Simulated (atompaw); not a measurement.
PBE PAW (atompaw) dataset for Li (Z = 3), scalar-relativistic all-electron reference.

- Element: lithium
- Generator: atompaw 4.2.0.5
- Type: PAW
- Functional: PBE
- Relativity: scalar-relativistic
- Frozen core: [He]
- Valence charge: 1
- Reference configuration: 2s0.75 2p0.25
- Partial waves: 2s (bound): rc 3.00 bohr; 2s channel at 0.35 Ry: rc 3.00 bohr; 2p (bound): rc 3.00 bohr; 2p channel at 3.15 Ry: rc 3.00 bohr; 3d channel at 0.25 Ry: rc 3.00 bohr; 3d channel at 1.95 Ry: rc 3.00 bohr
- Local potential: troulliermartins scheme with l = 3 at 1 Ry, radius 2.20 bohr
- Core correction: smooth core density matched at 1.80 bohr
- Augmentation charge: besselshape compensation charge, radius 2.85 bohr; PAW radius 3.00 bohr; waves and projectors: custom rrkj vanderbiltortho

All-electron outer shells of the reference configuration (PBE, scalar-relativistic, ld1.x):

| shell | level (eV) | outermost node (bohr) | outermost maximum (bohr) |
| --- | --- | --- | --- |
| 1s | -52.25 | – | 0.36 |
| 2s | -3.01 | 0.83 | 3.12 |
| 2p | -1.22 | – | 3.81 |

Calculated quality:

* Cutoffs needed: 6 Ry and 6 Ry (the cutoffs (Ry, on a coarse ladder) from which the occupation-weighted sum of valence levels, in a spherical-Bessel basis at the reference potential, stays within 10 and 1 mRy of its value at 400 Ry)
* Ghost test: no extra level below or beside the all-electron valence levels (s, p, d, f tested) (spherical-Bessel basis up to 400 Ry, 20 bohr box)
* Lowest eigenvalue of the overlap operator: 0.49 (d channel)
* Overlap eigenvalues printed by atompaw (projector basis): 0.174, 4.5, 5.52, 51.3, 85, 853
* Share of each valence orbital outside the PAW sphere: 2s 67 %, 2p 79 %

Generation and tests took about 0.67 s on one core of a shared server CPU.
